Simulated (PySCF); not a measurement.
Geometry (Å), atoms numbered from 1 in this order:
```xyz
13

Pd   -0.7013    0.0044   -0.4535
As   -0.4431    0.0001    2.0607
H     0.2359   -1.1281    2.8196
H    -1.6764    0.0168    2.9451
H     0.2723    1.1010    2.8266
As    1.7136   -0.0032   -1.1794
H     2.6712   -1.1354   -0.8455
H     2.6999    1.0932   -0.8112
H     2.0549    0.0133   -2.6579
C    -1.4758    1.7054   -1.0025
O    -1.9400    2.6860   -1.3588
C    -1.4645   -1.7080   -0.9869
O    -1.9161   -2.6975   -1.3341
```

Geometry: PBE0-D3(BJ)/def2-SVP; GIAO shifts from PySCF, gas phase, scalar relativity only through the core potential, averaged over equivalent atoms.

At PBE0/pcSseg-1 (def2-TZVP on Pd) (220 basis functions, 38 s wall time on 1 thread of an AMD EPYC 9B45, shared host):
```
            atoms  δ (ppm)
          As2/As6    121.3
H3/H4/H5/H7/H8/H9     3.32
          C10/C12    203.2
          O11/O13    415.8
```

References, each an isolated molecule treated in the same way: 75As (σ = 1910.42 ppm) vs AsH3; TMS for 1H (σ = 31.27 ppm) and 13C (σ = 184.41 ppm); H2O for 17O (σ = 334.56 ppm).

Problem. What do these become at B3LYP/pcSseg-1 (def2-TZVP on Pd)?

Solution. 
```
            atoms  δ at B3LYP/pcSseg-1 (def2-TZVP on Pd)  change
          As2/As6                                  123.2    +1.9
H3/H4/H5/H7/H8/H9                                   3.26   -0.06
          C10/C12                                  202.0    -1.2
          O11/O13                                  416.1    +0.3
```

Chemical shifts δ = σref − σ; 75As (σ = 1863.78 ppm) against AsH3; 1H (σ = 31.38 ppm) and 13C (σ = 179.24 ppm) vs TMS; 17O (σ = 334.04 ppm) against H2O, all at this level.

The largest change is at As2/As6 (arsenic bonded to Pd, 3 H). Cost: 220 basis functions, 26 s wall time on 1 thread of an AMD EPYC 9B45, shared host.

Pd is described by an effective core potential, so it has no shielding of its own here; spin–orbit effects on the atoms bonded to it, which can be large, are absent, and the values of these neighbours are rough. Relativistic effects, spin–orbit coupling among them, are left out; they matter for As and for the light atoms bonded to it. Unscaled 17O shifts of doubly bonded oxygen tend to come out too high, by tens of ppm or more. Experimental scales use liquid or dissolved standards, which lie at an offset from isolated H2O (liquid H2O: subtract about 36 ppm).
